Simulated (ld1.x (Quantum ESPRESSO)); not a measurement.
# Pseudopotential generation for Sb (Z = 51): PAW, PBE, fully relativistic.

The input file (ld1.x (Quantum ESPRESSO) 7.5):

```
&input
   title='Sb', zed=51., rel=2, dft='PBE', iswitch=3,
   config='[Kr] 4d10 5s1.5 5p3.5', rel_dist='average',
   nld=5, rlderiv=1.55, eminld=-13.0, emaxld=5.0, deld=0.04
 /
 &inputp
   pseudotype=3, lpaw=.true., tm=.true., lloc=-1, rcloc=0.90,
   nlcc=.true., new_core_ps=.true., rcore=0.70,
   which_augfun='PSQ', rmatch_augfun_nc=.true.,
   file_pseudopw='Sb.UPF', file_wfcaegen='ae.wfc', file_wfcncgen='nc.wfc', file_beta='beta', file_chi='chi', file_wfcusgen='us.wfc'
 /
6
4S  1  0   2.00   0.00  1.00  1.15  0.0
5S  2  0   1.50   0.00  1.00  1.15  0.0
4P  2  1   6.00   0.00  1.15  1.25  0.0
5P  3  1   3.50   0.00  1.15  1.25  0.0
4D  3  2  10.00   0.00  1.20  1.40  0.0
4D  3  2   0.00  -1.10  1.20  1.40  0.0
 &test
   configts(1)='4s2 4p6 4d10 5s1.5 5p3.5'
 /
```

Command:

```bash
ld1.x < Sb.in > Sb.out
```

Resulting log (shortened: banner, matrices, multipoles, cross overlaps and the repeated all-electron block are left out):

```
Program LD1 v.7.5
     --------------------------- All-electron run ----------------------------

     Sb
     dirac relativistic calculation

     atomic number is 51.00
     dft =PBE   lsd =0 sic =0 latt =0  beta=0.20 tr2=1.0E-14
     Exchange-correlation= PBE
                           (   1   4   3   4   0   0   0)
     mesh =1243 r(mesh) =  98.80758 a.u. xmin = -7.00 dx = 0.01250
     1 Ry =  13.60569312 eV, c = 137.03599908

     n l j   nl                  e(Ry)          e(Ha)          e(eV)
     Spin orbit split results
     1 0 0.5 1S 1( 2.00)     -2225.9679     -1112.9840    -30285.8363
     2 0 0.5 2S 1( 2.00)      -338.6650      -169.3325     -4607.7726
     2 1 0.5 2P 1( 2.00)      -316.8259      -158.4129     -4310.6355
     2 1 1.5 2P 1( 4.00)      -298.3177      -149.1588     -4058.8186
     3 0 0.5 3S 1( 2.00)       -66.4432       -33.2216      -904.0063
     3 1 0.5 3P 1( 2.00)       -57.5193       -28.7596      -782.5896
     3 1 1.5 3P 1( 4.00)       -54.1041       -27.0521      -736.1239
     4 0 0.5 4S 1( 2.00)       -10.9840        -5.4920      -149.4456
     4 1 0.5 4P 1( 2.00)        -7.9668        -3.9834      -108.3943
     4 1 1.5 4P 1( 4.00)        -7.3356        -3.6678       -99.8057
     3 2 1.5 3D 1( 4.00)       -38.3527       -19.1764      -521.8153
     3 2 2.5 3D 1( 6.00)       -37.6430       -18.8215      -512.1594
     4 2 1.5 4D 1( 4.00)        -2.5672        -1.2836       -34.9284
     4 2 2.5 4D 1( 6.00)        -2.4757        -1.2378       -33.6830
     5 0 0.5 5S 1( 1.50)        -0.9719        -0.4859       -13.2228
     5 1 0.5 5P 1( 1.17)        -0.4083        -0.2041        -5.5546
     5 1 1.5 5P 1( 2.33)        -0.3621        -0.1811        -4.9271
     Averaged results
     1 0     1S 1( 2.00)     -2225.9679     -1112.9840    -30285.8363
     2 0     2S 1( 2.00)      -338.6650      -169.3325     -4607.7726
     2 1     2P 1( 6.00)      -304.4871      -152.2435     -4142.7576
     3 0     3S 1( 2.00)       -66.4432       -33.2216      -904.0063
     3 1     3P 1( 6.00)       -55.2425       -27.6212      -751.6124
     4 0     4S 1( 2.00)       -10.9840        -5.4920      -149.4456
     4 1     4P 1( 6.00)        -7.5460        -3.7730      -102.6686
     3 2     3D 1(10.00)       -37.9269       -18.9634      -516.0217
     4 2     4D 1(10.00)        -2.5123        -1.2561       -34.1811
     5 0     5S 1( 1.50)        -0.9719        -0.4859       -13.2228
     5 1     5P 1( 3.50)        -0.3775        -0.1888        -5.1363

     final scf error:  3.9E-15 reached in  25 iterations

     Etot =  -12966.705939 Ry,   -6483.352969 Ha, -176421.021818 eV

     Ekin =   13683.331421 Ry,    6841.665711 Ha,  186171.208216 eV
     Encl =  -31484.719246 Ry,  -15742.359623 Ha, -428371.428128 eV
     Eh   =    5175.832950 Ry,    2587.916475 Ha,   70420.794776 eV
     Exc  =    -341.151064 Ry,    -170.575532 Ha,   -4641.596682 eV

     normalization and overlap integrals

     s(1S/1S) =  1.000000  <r> =   0.0284  <r2> =    0.0011  r(max) =   0.0184
     s(2S/2S) =  1.000000  <r> =   0.1222  <r2> =    0.0177  r(max) =   0.1034
     s(2P/2P) =  1.000000  <r> =   0.1033  <r2> =    0.0131  r(max) =   0.0805
     s(2P/2P) =  1.000000  <r> =   0.1087  <r2> =    0.0144  r(max) =   0.0846
     s(3S/3S) =  1.000000  <r> =   0.3302  <r2> =    0.1248  r(max) =   0.2991
     s(3P/3P) =  1.000000  <r> =   0.3208  <r2> =    0.1197  r(max) =   0.2881
     s(3P/3P) =  1.000000  <r> =   0.3321  <r2> =    0.1280  r(max) =   0.2954
     s(4S/4S) =  1.000000  <r> =   0.7908  <r2> =    0.7074  r(max) =   0.7266
     s(4P/4P) =  1.000000  <r> =   0.8324  <r2> =    0.7912  r(max) =   0.7450
     s(4P/4P) =  1.000000  <r> =   0.8615  <r2> =    0.8474  r(max) =   0.7735
     s(3D/3D) =  1.000000  <r> =   0.3033  <r2> =    0.1092  r(max) =   0.2419
     s(3D/3D) =  1.000000  <r> =   0.3069  <r2> =    0.1117  r(max) =   0.2449
     s(4D/4D) =  1.000000  <r> =   1.0213  <r2> =    1.2323  r(max) =   0.8442
     s(4D/4D) =  1.000000  <r> =   1.0345  <r2> =    1.2649  r(max) =   0.8549
     s(5S/5S) =  1.000000  <r> =   2.2148  <r2> =    5.5842  r(max) =   1.8789
     s(5P/5P) =  1.000000  <r> =   2.7892  <r2> =    9.0425  r(max) =   2.2664
     s(5P/5P) =  1.000000  <r> =   2.9259  <r2> =    9.9639  r(max) =   2.3530

     ------------------------ End of All-electron run ------------------------

     --------------------- Generating PAW atomic setup --------------------

      Generating local potential from pseudized AE potential:
      Matching radius rcloc =   0.9000

      Local pseudo, rcloc= 0.899 Estimated cut-off energy=    30.70 Ry

      Computing core charge for nlcc:

       r > 0.71 : true rho core
      Core charge pseudized with two Bessel functions
      Integrated core pseudo-charge :   6.69

     Fully relativistic calculation: |psi|^2

     Wfc 4S LC norm =  0.99940176 SC norm =  0.00059775 missing  0.00000049
     Speed at rcutus      1.250 a.u.,  v/c =  0.009121,  (v/c)^2 = -0.00008320

     Wfc 5S LC norm =  0.99991353 SC norm =  0.00007978 missing  0.00000669
     Speed at rcutus      0.848 a.u.,  v/c =  0.006186,  (v/c)^2 =  0.00003826

     Wfc 4P LC norm =  0.99946300 SC norm =  0.00053661 missing  0.00000039
     Speed at rcutus      0.788 a.u.,  v/c =  0.005753,  (v/c)^2 = -0.00003309

     Wfc 4P LC norm =  0.99949259 SC norm =  0.00050586 missing  0.00000155
     Speed at rcutus      0.642 a.u.,  v/c =  0.004687,  (v/c)^2 = -0.00002197

     Wfc 5P LC norm =  0.99994658 SC norm =  0.00005140 missing  0.00000203
     Speed at rcutus      0.606 a.u.,  v/c =  0.004419,  (v/c)^2 =  0.00001953

     Wfc 5P LC norm =  0.99995158 SC norm =  0.00003944 missing  0.00000898
     Speed at rcutus      0.481 a.u.,  v/c =  0.003507,  (v/c)^2 =  0.00001230

     Wfc 4D LC norm =  0.99963655 SC norm =  0.00036323 missing  0.00000023
     Speed at rcutus      0.989 a.u.,  v/c =  0.007217,  (v/c)^2 =  0.00005209

     Wfc 4D LC norm =  0.99964444 SC norm =  0.00034855 missing  0.00000701
     Speed at rcutus      1.025 a.u.,  v/c =  0.007479,  (v/c)^2 =  0.00005593
      Wfc-us  4S rcutus= 1.154  Estimated cut-off energy=    40.42 Ry
      Wfc-us  5S rcutus= 1.154  Estimated cut-off energy=    79.04 Ry
      Wfc-us  4P rcutus= 1.244  Estimated cut-off energy=    54.85 Ry
      Wfc-us  4P rcutus= 1.244  Estimated cut-off energy=    54.46 Ry
      Wfc-us  5P rcutus= 1.244  Estimated cut-off energy=    99.99 Ry
      Wfc-us  5P rcutus= 1.244  Estimated cut-off energy=    97.69 Ry
      Wfc-us  4D rcutus= 1.409  Estimated cut-off energy=    59.65 Ry
      Wfc-us  4D rcutus= 1.409  Estimated cut-off energy=    59.56 Ry
      Wfc-us  4D rcutus= 1.409  Estimated cut-off energy=    73.22 Ry
      Wfc-us  4D rcutus= 1.409  Estimated cut-off energy=    71.23 Ry

     Required augmentation: PSQ   radius:    1.400000

     Q pseudized with Bessel functions
     Expected ecutrho=     336.8272 due to l1=  0   l2=  2

     Estimated PAW energy = -773.695267 Ryd

     ------------------- End of pseudopotential generation -------------------

     Computing logarithmic derivative in   1.54797
     Computing logarithmic derivative in   1.54797
     Computing the partial wave expansion
     R is outside the sphere for l=    0 j= 0.50
     R is outside the sphere for l=    0 j= 0.50
     R is outside the sphere for l=    1 j= 0.50
     R is outside the sphere for l=    1 j= 0.50
     R is outside the sphere for l=    1 j= 1.50
     R is outside the sphere for l=    1 j= 1.50
     R is outside the sphere for l=    2 j= 1.50
     R is outside the sphere for l=    2 j= 1.50
     R is outside the sphere for l=    2 j= 2.50
     R is outside the sphere for l=    2 j= 2.50

     ---------------------- Testing the pseudopotential ----------------------

     Sb
     dirac relativistic calculation

     atomic number is 51.00   valence charge is 23.00
     dft = SLA  PW   PBX  PBC   lsd =0 sic =0 latt =0  beta=0.20 tr2=1.0E-14
     mesh =1243 r(mesh) =  98.80758 xmin = -7.00 dx = 0.01250

     n l  j  nl             e AE (Ry)       e PS (Ry)    De AE-PS (Ry)
     1 0 0.5 4S   1( 2.00)      -10.98405      -10.98409        0.00004
     2 1 0.5 4P   1( 2.00)       -7.96684       -7.96688        0.00005
     2 1 1.5 4P   1( 4.00)       -7.33558       -7.33564        0.00006
     3 2 1.5 4D   1( 4.00)       -2.56719       -2.56724        0.00005
     3 2 2.5 4D   1( 6.00)       -2.47565       -2.47571        0.00006
     2 0 0.5 5S   1( 1.50)       -0.97186       -0.97186       -0.00000
     3 1 0.5 5P   1( 1.17)       -0.40826       -0.40824       -0.00002
     3 1 1.5 5P   1( 2.33)       -0.36213       -0.36214        0.00001

     eps = 7.4E-15  iter = 12

     Etot =  -12966.705939 Ry,   -6483.352969 Ha, -176421.021818 eV
     Etotps =  -773.695218 Ry,    -386.847609 Ha,  -10526.659704 eV

     Ekin =     629.035891 Ry,     314.517946 Ha,    8558.469298 eV
     Encl =   -1459.528754 Ry,    -729.764377 Ha,  -19857.900327 eV
     Ehrt =     397.948690 Ry,     198.974345 Ha,    5414.367756 eV
     Ecxc =    -341.151045 Ry,    -170.575523 Ha,   -4641.596431 eV
     (Ecc =     -22.485883 Ry,     -11.242941 Ha,    -305.936019 eV)

     ---------------------- End of pseudopotential test ----------------------
```

Generation and configuration tests took about 2.3 s on one core of a shared server CPU.
